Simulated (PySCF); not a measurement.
C₆H₁₂Se.
SMILES with atom numbers: `[CH3:1][CH2:2][CH2:3][C@@H:4]1[CH2:5][C@H:6]1[SeH:7]` (hydrogens: H8, H9, H10 on C1; H11, H12 on C2; H13, H14 on C3; H15 on C4; H16, H17 on C5; H18 on C6; H19 on Se7)

Theory: PBE0-D3(BJ)/def2-SVP geometry optimisation, gas phase (PySCF).

Problem. Give the optimised bond lengths and angles.

Solution. 
| bond | length (Å) | order |
| --- | --- | --- |
| C1–C2 | 1.522 | single |
| C2–C3 | 1.527 | single |
| C3–C4 | 1.508 | single |
| C4–C5 | 1.499 | single |
| C5–C6 | 1.499 | single |
| C6–Se7 | 1.922 | single |
| C4–C6 | 1.503 | single |
| C1–H8, C1–H9, C1–H10 | 1.101 | single |
| C2–H11 | 1.103 | single |
| C2–H12 | 1.105 | single |
| C3–H13 | 1.105 | single |
| C3–H14 | 1.104 | single |
| C4–H15 | 1.097 | single |
| C5–H16 | 1.095 | single |
| C5–H17 | 1.093 | single |
| C6–H18 | 1.094 | single |
| Se7–H19 | 1.473 | single |

Bonds in one row agree within 0.01 Å and their mean is given. Orders are formal, as drawn. A selection of angles:
| angle | degrees |
| --- | --- |
| C2–C1–H8 | 111.2 |
| H8–C1–H9 | 107.4 |
| C1–C2–C3 | 114.6 |
| C1–C2–H11 | 109.4 |
| C1–C2–H12 | 109.5 |
| C3–C2–H11 | 108.5 |
| C3–C2–H12 | 108.9 |
| H11–C2–H12 | 105.6 |
| C2–C3–C4 | 114.1 |
| C2–C3–H13 | 109.7 |
| C2–C3–H14 | 109.2 |
| C4–C3–H13 | 109.0 |
| C4–C3–H14 | 108.6 |
| H13–C3–H14 | 105.9 |
| C3–C4–C5 | 121.5 |
| C3–C4–C6 | 120.5 |
| C3–C4–H15 | 114.3 |
| C5–C4–C6 | 59.9 |
| C5–C4–H15 | 114.9 |
| C6–C4–H15 | 115.2 |
| C4–C5–C6 | 60.2 |
| C4–C5–H16 | 117.9 |
| C4–C5–H17 | 118.2 |
| C6–C5–H16 | 116.9 |
| C6–C5–H17 | 118.0 |
| H16–C5–H17 | 114.8 |
| C5–C6–Se7 | 121.6 |
| C5–C6–H18 | 117.3 |
| Se7–C6–H18 | 113.7 |
| C4–C6–C5 | 59.9 |
| C4–C6–Se7 | 117.6 |
| C4–C6–H18 | 116.3 |
| C6–Se7–H19 | 95.9 |

Dihedral angles: C1–C2–C3–C4 -63° (synclinal); C2–C3–C4–C5 160° (antiperiplanar); C3–C4–C5–C6 -109° (anticlinal); C4–C5–C6–Se7 -106° (anticlinal); C3–C4–C6–C5 111° (anticlinal); H19–Se7–C6–C5 -77° (synclinal).

The 3-membered ring C4–C5–C6 has internal angles of 59.9° to 60.2°. Of the pairs four or more bonds apart, C6···H9 is among the closest relative to their van der Waals radii: 2.82 Å, 97 % of the sum of Bondi's values. The C–C distances run from 1.499 Å (C4–C5, drawn single) to 1.527 Å (C2–C3, drawn single), a spread of 0.028 Å. Se7 (selenium bonded to C and H) is bent (angle 95.9°).

Point group: C1 (no symmetry element, even within 0.4 Å). No PBE0-D3(BJ)/def2-SVP frequencies stand behind this structure, so it isn't proved a minimum. The numbers are those of one conformer (C1–C2–C3–C4 -63°, C2–C3–C4–C5 160°, C5–C6–Se7–H -77°).

Hardware: Arm Neoverse V1, one thread, no GPU, on a shared host. Cost: 1.9 min wall. These figures are those of the optimisation.
